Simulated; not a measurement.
Results of a calculation; reference values are marked as such.
The radium ion Ra2+, 86 electrons, occupied as [Rn]. Level of theory: scalar-relativistic Kohn-Sham, LDA (Slater exchange, VWN5 correlation), spin-polarised, spherical densities, finite nucleus; Fermi nuclear charge, rms radius 5.7211 fm (a radial shooting solver on a logarithmic mesh with Libxc functionals).

Normalised radial functions P(r) = r R(r), r in bohr:

```
   r/bohr * 5p (the largest magnitude, 1.3, reaches the edge; | marks zero)
 0.002018                             *
 0.002779                             *
 0.003796                             |*
 0.005228                             |*
 0.007142                             | *
 0.009835                             |  *
  0.01344                             |   *
   0.0185                             |     *
  0.02528                             |      *
  0.03481                             |       *
  0.04756                             |    *
  0.06549                            *|
  0.08948                     *       |
   0.1232                  *          |
   0.1683                          *  |
   0.2318                             |          *
   0.3167                             |              *
   0.4361                             *
   0.6006        *                    |
   0.8206  *                          |
     1.13            *                |
    1.544                       *     |
    2.126                            *|
    2.904                             *
        4                             *
    5.464                             *
    7.525                             *
    10.28                             *
```

5p: eigenvalue -172.16 eV, 3 radial nodes at r = 0.0633, 0.182, 0.434 bohr, <r> = 0.825 bohr, 90 % of the charge inside 1.18 bohr.

Cost: the run behind this took 19 s on one thread (processor not recorded).
